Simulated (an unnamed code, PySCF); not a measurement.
Energy difference R1 → P1, each structure at its B3LYP-D3(BJ)/def2-TZVP stationary point, reached from a drawn start; harmonic modes at that level show minima.
R1, C4F6 (SMILES FC(F)=C(F)C(F)=C(F)F) (charge 0, multiplicity 1):
```
atom    x (Å)    y (Å)    z (Å)
----  -------  -------  -------
F      2.2632  -0.2482  -1.2087
C      1.8547  -0.1607   0.0364
F      2.8555  -0.2127   0.8886
C      0.5848  -0.0334   0.4258
F      0.3503   0.0422   1.7478
C     -0.5848   0.0334  -0.4258
F     -0.3503  -0.0422  -1.7478
C     -1.8547   0.1607  -0.0364
F     -2.2632   0.2482   1.2087
F     -2.8555   0.2127  -0.8886
```
P1, C4F6 (SMILES FC1=C(F)C(F)(F)C1(F)F) (charge 0, multiplicity 1):
| atom | x (Å) | y (Å) | z (Å) |
|---|---|---|---|
| F | 0.9057 | 2.2189 | -0.5140 |
| C | 0.5160 | 0.9986 | -0.2440 |
| C | 1.1320 | -0.1778 | -0.0999 |
| F | 2.3741 | -0.5853 | -0.1706 |
| C | -0.1298 | -0.9402 | 0.1880 |
| F | -0.4836 | -1.8819 | -0.7111 |
| F | -0.2345 | -1.4911 | 1.4153 |
| C | -0.8571 | 0.4486 | 0.0180 |
| F | -1.4868 | 0.9005 | 1.1224 |
| F | -1.7360 | 0.5096 | -1.0040 |

P less R. No zero-point or thermal terms. One arrangement of each flexible species, with no search for the lowest.

Correlated levels freeze the cores. CBS(a, b) extrapolates the correlation energy as X⁻³ and adds the Hartree–Fock energy of set b.

Codes used: unnamed code; PySCF for the D3/D4 terms. Each number belongs to the level named beside it.

PBE/def2-TZVPP gives -0.444 eV for the reaction energy.

Q: How do the other levels lie against it? Give each less PBE: PBE-D3(BJ)/def2-TZVPP, r2SCAN/def2-TZVPP, B3LYP/def2-TZVPP, wB97M-V/def2-TZVPP, B2PLYP/def2-TZVPP, MP2/CBS(cc-pVTZ, cc-pVQZ), MP2/CBS(cc-pVTZ, cc-pVQZ) + ΔCCSD(T)/cc-pVDZ.

A: PBE-D3(BJ)/def2-TZVPP -0.006; r2SCAN/def2-TZVPP -0.012; B3LYP/def2-TZVPP 0.111; wB97M-V/def2-TZVPP -0.187; B2PLYP/def2-TZVPP -0.033; MP2/CBS(cc-pVTZ, cc-pVQZ) -0.294; MP2/CBS(cc-pVTZ, cc-pVQZ) + ΔCCSD(T)/cc-pVDZ -0.202 eV. 1 of 7 lie above PBE; the widest gap is to MP2/CBS(cc-pVTZ, cc-pVQZ).
